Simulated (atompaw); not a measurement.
# Logarithmic derivatives: cobalt, PAW (atompaw)

atompaw 4.2.0.5 input, output lines left out:

```
Co 27
GGA-PBESOL scalarrelativistic loggrid 1500 logderivrange -3 5 201
4 4 3 0 0 0
4 0 1
4 1 0
3 2 7
0 0 0
c
c
c
v
c
c
v
v
3
2.45 2.10 1.90 1.75
y
-0.65
n
y
3.65
n
y
1.5
n
y
0.15
n
custom rrkj gramschmidtortho sinc
bessel
1.85
2.45
2.45
2.45
0.90
0.90
2.45
```

The phase is arctan(r·u′/u) with u = r·R(r), unwrapped; energies in Ry, scanned from -3 to 5 Ry. A pole is an energy at which the radial function vanishes at the test radius. The pseudo phase is shifted by a multiple of π to meet the all-electron one at the reference energy, and phase errors are pseudo minus all-electron; the curves can meet again beyond the range given. Levels narrower than the energy grid can be missing from the lists of poles.

```csv
channel,radius (bohr),reference energy (Ry),"poles, all-electron","poles, pseudo",unbroken range about the reference energy with phases within 0.05 rad,phase error 1 Ry above the reference energy (rad)
s,2.45,-0.94,1.10,"0.80, 1.50",below 0.8,-0.001
p,2.45,-0.55,2.18,2.17,the whole range,-0.002
d,2.45,-1.25,"-1.12, 4.04","-1.12, 4.06",the whole range,+0.000
f,2.45,0.15,4.67,none,the whole range,+0.002
```

Phases in the p channel:

```tsv
E (Ry)	all-electron	pseudo
-3.00	1.285	1.282
-2.76	1.267	1.264
-2.52	1.245	1.243
-2.28	1.219	1.217
-2.04	1.186	1.185
-1.80	1.145	1.143
-1.56	1.089	1.088
-1.32	1.013	1.012
-1.08	0.901	0.900
-0.84	0.726	0.725
-0.60	0.438	0.438
-0.36	-0.007	-0.007
-0.12	-0.505	-0.506
0.12	-0.875	-0.876
0.36	-1.102	-1.103
0.60	-1.243	-1.245
0.84	-1.338	-1.339
1.08	-1.405	-1.406
1.32	-1.455	-1.456
1.56	-1.495	-1.496
1.80	-1.528	-1.529
2.04	-1.556	-1.557
2.28	-1.581	-1.581
2.52	-1.603	-1.604
2.76	-1.625	-1.625
3.00	-1.645	-1.646
3.24	-1.666	-1.666
3.48	-1.687	-1.687
3.72	-1.710	-1.710
3.96	-1.735	-1.735
4.20	-1.763	-1.763
4.44	-1.796	-1.797
4.68	-1.835	-1.838
4.92	-1.886	-1.893
```

Time and hardware: the atompaw run behind this took 5.6 s of wall time on one thread (processor not recorded).
